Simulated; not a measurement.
Values are calculated unless marked as measured or tabulated.
Ra II, configuration [Xe] 4f14 5d10 6s1.5 6p6 7s1 6d0.5 (fractional occupations, a model configuration).

Level of theory: scalar-relativistic Kohn-Sham, PBEsol, spin-polarised, spherical densities, finite nucleus; open shells are filled with parallel spins first (spin-orbit coupling, left out, can overturn this in heavy ions); Fermi nuclear charge, rms radius 5.7211 fm (a radial shooting solver on a logarithmic mesh with Libxc functionals).

Energy parts (eV):
| part | energy |
|---|---|
| total | -679082.70 |
| kinetic | 784137.13 |
| electron-nucleus | -1706637.83 |
| Hartree | 255108.29 |
| exchange-correlation | -11690.30 |

Orbitals (lengths in bohr, moments of r in powers of bohr; r(max) is where P^2 peaks):
orbital,occ.,eigenvalue (eV),r(max)
1s up,1,-104094.2,0.008788
1s down,1,-104094.2,0.008788
2s up,1,-19139.71,0.05168
2s down,1,-19139.68,0.05168
2p up,3,-16139.67,0.04364
2p down,3,-16139.64,0.04364
3s up,1,-4753.991,0.1459
3s down,1,-4753.968,0.1459
3p up,3,-3910.723,0.1476
3p down,3,-3910.699,0.1476
3d up,5,-3125.942,0.1204
3d down,5,-3125.918,0.1204
4s up,1,-1172.079,0.3260
4s down,1,-1172.041,0.3260
4p up,3,-895.9912,0.3464
4p down,3,-895.9505,0.3464
4d up,5,-600.3865,0.3503
4d down,5,-600.3404,0.3503
4f up,7,-280.8105,0.3078
4f down,7,-280.7622,0.3078
5s up,1,-250.3347,0.6886
5s down,1,-250.2415,0.6886
5p up,3,-167.7475,0.7650
5p down,3,-167.6338,0.7650
5d up,5,-77.3023,0.8811
5d down,5,-77.1005,0.8807
6s up,1,-42.6011,1.512
6s down,0.5,-42.0675,1.511
6p up,3,-23.8504,1.817
6p down,3,-23.2317,1.816
6d up,0.5,-7.1805,2.755
6d down,0,-6.2326,2.690
7s up,1,-8.5727,3.724
7s down,0,-7.4668,3.715

The highest occupied level is 6d up at -7.181 eV. The configuration is held as typed, so some empty levels lie below it. The density falls to 0.001 e/bohr^3 at r = 4.90 bohr. The electron density at the nucleus is 4.841e+06 e/bohr^3 (large components only). Spin moment in Bohr magnetons: 2. The spin density at the nucleus is 535.1 e/bohr^3 (1s 1.6, 2s 0.4, 3s 0.2, 4s 0.0, 5s -0.3, 6s 413.9, 7s 119.4).

Run on one thread of a shared host, so times are rough (Arm Neoverse V2): 0.3 s of CPU time, 0.3 s wall, 14 iterations on 2398 mesh points.
